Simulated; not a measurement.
Species: Ts I. Configuration: [Rn] 5f14 6d9 7s2 7p5 7d1 (a chosen configuration; the ground configuration is not known). Calculated with a radial shooting solver on a logarithmic mesh with Libxc functionals: scalar-relativistic Kohn-Sham, PBE, spin-polarised, spherical densities, point nucleus; open shells are filled with parallel spins first (spin-orbit coupling, left out, can overturn this in heavy ions).

Unscreened Slater integrals over Kohn-Sham orbitals (hartree). They are taken over the spin-up orbitals.

\begin{tabular}{lr}
integral & value \\ \hline
F0(7d,7d) & 0.12956 \\
F2(7d,7d) & 0.061984 \\
F4(7d,7d) & 0.039082 \\
F0(7d,7p) & 0.17265 \\
F2(7d,7p) & 0.053767 \\
G1(7d,7p) & 0.041531 \\
G3(7d,7p) & 0.025877 \\
F0(7d,7s) & 0.17706 \\
G2(7d,7s) & 0.0072148 \\
F0(7d,6d) & 0.17909 \\
F2(7d,6d) & 0.022082 \\
F4(7d,6d) & 0.0074665 \\
G0(7d,6d) & 0.0029093 \\
G2(7d,6d) & 0.0038421 \\
G4(7d,6d) & 0.0032490 \\
F0(7p,7p) & 0.34424 \\
F2(7p,7p) & 0.18843 \\
F0(7p,7s) & 0.39556 \\
G1(7p,7s) & 0.18727 \\
F0(7p,6d) & 0.41821 \\
F2(7p,6d) & 0.14759 \\
G1(7p,6d) & 0.057227 \\
G3(7p,6d) & 0.048601 \\
F0(7s,7s) & 0.49895 \\
F0(7s,6d) & 0.55980 \\
G2(7s,6d) & 0.18755 \\
F0(6d,6d) & 0.67795 \\
F2(6d,6d) & 0.36686 \\
F4(6d,6d) & 0.25002 \\
\end{tabular}

Derived for the open shells (J is the average intra-shell exchange parameter used in DFT+U). 6d: Racah B = F2/49 - 5 F4/441 = 0.004652 hartree, C = 35 F4/441 = 0.01984 hartree, C/B = 4.27, F4/F2 = 0.682, J = (F2 + F4)/14 = 0.04406 hartree. 7p: J = F2/5 = 0.03769 hartree. 7d: Racah B = F2/49 - 5 F4/441 = 0.0008219 hartree, C = 35 F4/441 = 0.003102 hartree, C/B = 3.77, F4/F2 = 0.631, J = (F2 + F4)/14 = 0.007219 hartree.

Timing: the calculation behind this needed 0.38 s on one thread (processor not recorded).
